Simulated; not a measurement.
Reactions of C2H4ClFSi (`C=C(F)[SiH2]Cl`).

Calculated with an electronic-structure code (gas phase, PBE0-D4/def2-TZVP geometries, no zero-point term in ΔE). CCSD(T)/CBS is the MP2 limit (def2-TZVPP, def2-QZVPP) plus CCSD(T) − MP2 in def2-TZVPP, frozen cores. This one scheme is used for every species. For Se outer-core shells are correlated without core-valence functions, which leaves a few kJ/mol of doubt a bond. Scalar relativity is left out up to krypton. One conformer a species, not always the lowest.

```tsv
reaction	CCSD(T)/CBS(def2) (eV)
`C=C(F)[SiH2]Cl` + `C[SiH](S)Cl` → `C[SiH](Cl)S[SiH2]Cl` + `C=CF`	-0.77
`C=C(F)[SiH2]Cl` + `NB(S)S` → `C=C(F)[SiH2]N` + `SB(S)Cl`	?
`C=C(F)[SiH2]Cl` + `CCO` → `CCO[SiH2]Cl` + `C=CF`	-1.17
`C=C(F)[SiH2]Cl` + `[SiH3]SS` → `[SiH3]S[SiH2]Cl` + `C=C(F)S`	-0.70
`C=C(F)[SiH2]Cl` + `CBNC[SiH3]` → `[SiH3]CN[SiH2]Cl` + `C=C(F)BC`	?
`C=C(F)[SiH2]Cl` + `CNP` → `P[SiH2]Cl` + `C=C(F)NC`	-0.29
`C=C(F)[SiH2]Cl` + `B[SeH]` → `B[Se][SiH2]Cl` + `C=CF`	-0.65
`C=C(F)[SiH2]Cl` + `N[SiH3]` → `C=C(F)N[SiH3]` + `[SiH3]Cl`	0.22
`C=C(F)[SiH2]Cl` + `N#C[CH2][AlH2]` → `C=C(F)[SiH2][AlH2]` + `N#CCCl`	?
`C=C(F)[SiH2]Cl` + `NC(S)CS` → `NC(S)[SiH2]Cl` + `C=C(F)CS`	-0.06
```

(1) Fill in the missing values. (An estimate is asked.)

Largest T1 diagnostic: 0.013, for `C=C(F)[SiH2][AlH2]`.

Results:

(1) The program gave: `C=C(F)[SiH2]Cl` + `NB(S)S` → `C=C(F)[SiH2]N` + `SB(S)Cl`: +0.63 eV; `C=C(F)[SiH2]Cl` + `CBNC[SiH3]` → `[SiH3]CN[SiH2]Cl` + `C=C(F)BC`: +0.53 eV; `C=C(F)[SiH2]Cl` + `N#C[CH2][AlH2]` → `C=C(F)[SiH2][AlH2]` + `N#CCCl`: +1.97 eV.

Wall times of runs on species here (5 to 15 atoms): PBE0-D4/def2-TZVPP single point (29 runs), 0.6 to 6 s each on 2 to 4 threads, plus one NVIDIA H100 GPU for one of the runs; PBE0-D4/def2-TZVP vibrational analysis (21 runs), 13 s to 5.1 min each on 2 to 4 threads. They ran on various AMD EPYC, Arm Neoverse and Intel Xeon processors (where recorded). Some hosts and some GPUs were shared, and the program was a development build.
